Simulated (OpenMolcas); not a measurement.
**Exact exchange and the HOMO–LUMO gap of C2H8BN**

C2H8BN has 12 atoms, charge 0, and is taken as a singlet. SMILES: `BN(C)C`. Geometry: relaxed at PBE0-D4/def2-TZVP.

The HOMO–LUMO gap y, in eV, basis cc-pVDZ; a is the functional's share of exact exchange. Programs: OpenMolcas 26.06.

| functional | program | a | y (eV) |
| --- | --- | --- | --- |
| BLYP | OpenMolcas | 0 | 5.61 |
| PBE | OpenMolcas | 0 | 5.61 |
| B3LYP | OpenMolcas | 0.2 | ? |
| PBE0 | OpenMolcas | 0.25 | 7.84 |
| BHLYP | OpenMolcas | 0.5 | 10.00 |

Fit y = c + s·a to the known rows and predict B3LYP.


1. Means of the 4 rows: a = 0.1875, y = 7.265.
2. Σ(Δa)² = 0.17188, Σ(Δa·Δy) = 1.5112, so the slope is 1.5112/0.17188 = 8.7922.
3. Intercept: 7.265 − (8.7922) × 0.1875 = 5.616. The largest residual of the fit is 0.025.
4. B3LYP: 5.616 + (8.7922) × 0.2 = 7.37 eV.

The run gave 7.38 eV, so the prediction is off by -0.01 eV, within the largest residual. Exact exchange lowers occupied levels and raises empty ones.

Timing: 5 timed runs behind this (inputs of 12 atoms) took 78 to 89 s of wall time each (median 85 s), on one thread of Intel Xeon Platinum 8259CL (Skylake/Cascade Lake). Launch command of the longest: `pymolcas mol.input > mol.log`. The hosts were shared with other jobs, which can slow a run.
